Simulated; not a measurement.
**Molecular dynamics of FH5Sn**

input.yaml

```yaml
crystal:
  periodic: [false, false, false]
  atoms:
    - { symbol: Sn, position_ang: [-0.6449, -0.1294, -0.2635] }
    - { symbol: H, position_ang: [1.4497, -0.748, 0.2521] }
    - { symbol: H, position_ang: [-0.7484, -1.4464, -1.3849] }
    - { symbol: H, position_ang: [-1.3279, -0.4263, 1.2582] }
    - { symbol: H, position_ang: [-1.1711, 1.278, -1.0536] }
    - { symbol: H, position_ang: [1.4776, 0.1926, 0.5322] }
    - { symbol: F, position_ang: [0.965, 1.2793, 0.6595] }
magnetization:
  spin_polarized: true
basis:
  gaussian: { orbitals: def2-SVP }
hamiltonian:
  xc: pbe0
  dispersion: d4
md:
  timestep: 0.5
  n_steps: 150
  ensemble: nve
  temperature: 300.0
  initial_velocities: maxwell_boltzmann
  seed: 518740
```

Command:

```bash
$ dft run input.yaml --threads 1 --pin off --max-ram 2048MiB --backend cpu --events-out ev --progress --plain --runs-dir out
```

It starts from a rough guess of a transition structure, not a stationary point.

Output, in part (step lines, the closing report, with atoms numbered from 0):

```
md step     0: t =     0.00 fs  T =   300.0 K  F+E_penalty+E_count = -8622.51085170 eV  E_kin = 0.193890 eV  conserved = -8622.31696170 eV  (26 SCF iters)
md step     1: t =     0.50 fs  T =   290.9 K  F+E_penalty+E_count = -8622.50492353 eV  E_kin = 0.188030 eV  conserved = -8622.31689362 eV  (30 SCF iters)
md step     2: t =     1.00 fs  T =   276.2 K  F+E_penalty+E_count = -8622.49526671 eV  E_kin = 0.178489 eV  conserved = -8622.31677816 eV  (30 SCF iters)
md step     3: t =     1.50 fs  T =   258.4 K  F+E_penalty+E_count = -8622.48365883 eV  E_kin = 0.167029 eV  conserved = -8622.31663018 eV  (30 SCF iters)
md step     4: t =     2.00 fs  T =   241.3 K  F+E_penalty+E_count = -8622.47240204 eV  E_kin = 0.155935 eV  conserved = -8622.31646729 eV  (30 SCF iters)
md step     5: t =     2.50 fs  T =   228.6 K  F+E_penalty+E_count = -8622.46404570 eV  E_kin = 0.147738 eV  conserved = -8622.31630739 eV  (30 SCF iters)
md step     6: t =     3.00 fs  T =   224.3 K  F+E_penalty+E_count = -8622.46110266 eV  E_kin = 0.144936 eV  conserved = -8622.31616668 eV  (30 SCF iters)
md step     7: t =     3.50 fs  T =   231.7 K  F+E_penalty+E_count = -8622.46579412 eV  E_kin = 0.149736 eV  conserved = -8622.31605805 eV  (30 SCF iters)
[... lines left out ...]
Total energy: -8623.37334282 eV, -316.9031252162 hartree
Atom 0 at    -0.742071    -0.256197    -0.349192 Å, force     0.079564    -0.359583     1.058881 eV/Å
Atom 1 at     0.348634    -1.555185    -0.854413 Å, force    -0.612203     0.374673     0.319077 eV/Å
Atom 2 at    -2.446125    -0.604954    -0.296382 Å, force     0.316576    -0.107058    -0.562461 eV/Å
Atom 3 at    -0.652438     0.114299     1.377310 Å, force     0.372657    -0.113114    -0.693325 eV/Å
Atom 4 at    -0.283899     1.038529    -1.343344 Å, force    -0.148210     0.238657    -0.084818 eV/Å
Atom 5 at     2.289049     2.558633     0.822210 Å, force    -2.654878    -2.409063     1.383935 eV/Å
Atom 6 at     1.594700     1.928253     1.189559 Å, force     2.646494     2.375488    -1.421289 eV/Å
Dipole moment:     0.343676     0.308746    -0.170107 e Å
```

The steps, from the saved trajectory:

```csv
time (fs),T (K),potential energy less start (eV),conserved less start (meV/atom)
0.0,300,0.000,0.00
2.5,229,0.047,0.09
5.0,346,-0.029,0.13
7.5,739,-0.285,-0.22
10.0,651,-0.225,0.26
12.5,820,-0.338,-0.33
15.0,538,-0.152,0.27
17.5,1174,-0.569,-0.51
20.0,1087,-0.506,0.35
22.5,1378,-0.698,-0.21
25.0,1256,-0.617,0.16
27.5,1564,-0.822,-0.68
30.0,1552,-0.813,-0.58
32.5,1235,-0.603,0.14
35.0,1375,-0.697,-0.38
37.5,1346,-0.673,0.46
40.0,1583,-0.831,-0.19
42.5,1497,-0.774,0.04
45.0,1538,-0.798,0.22
47.5,1991,-1.098,-0.70
50.0,1722,-0.918,0.14
52.5,1755,-0.945,-0.65
55.0,1738,-0.935,-0.78
57.5,1426,-0.726,0.24
60.0,1646,-0.874,-0.67
62.5,1398,-0.708,0.19
65.0,1654,-0.875,0.02
67.5,1894,-1.033,-0.38
70.0,1432,-0.726,0.74
72.5,1772,-0.954,-0.43
75.0,1635,-0.862,0.06
```

All steps were run. The conserved energy stayed within 0.9 meV per atom of its start (net change 0.056 meV per atom), so the integration is sound. The system heated up, since it started high on the potential surface and ran downhill. A run of 0.075 ps of so small a system gives no equilibrium averages. The orbitals stay closed-shell, which can raise the energy where a bond breaks towards radicals; this wasn't checked here.

The step under study would form Sn1–F7, H2–H6 and break Sn1–H2, H6–F7. These pairs go: Sn1–F7 2.33 → 3.55 Å, H2–H6 0.98 → 4.85 Å, Sn1–H2 2.24 → 1.77 Å, H6–F7 1.21 → 1.01 Å. In the last frame they stand as before the step (other bonds may differ from the relaxed reactants and products). It ends as FH + H4Sn. Pairs count as bonded within 1.25 times the sum of covalent radii (0.12 Å more for H–H).

Last frame:

```xyz
7
Properties=species:S:1:pos:R:3
Sn -0.742 -0.256 -0.349
H 0.349 -1.555 -0.854
H -2.446 -0.605 -0.296
H -0.652 0.114 1.377
H -0.284 1.038 -1.343
H 2.289 2.559 0.822
F 1.595 1.928 1.190
```

Time of the run: 10 min on 1 thread of AMD EPYC 7R43 64-Core Processor (Zen 3), with other jobs on the host, peak memory 0.18 GiB.
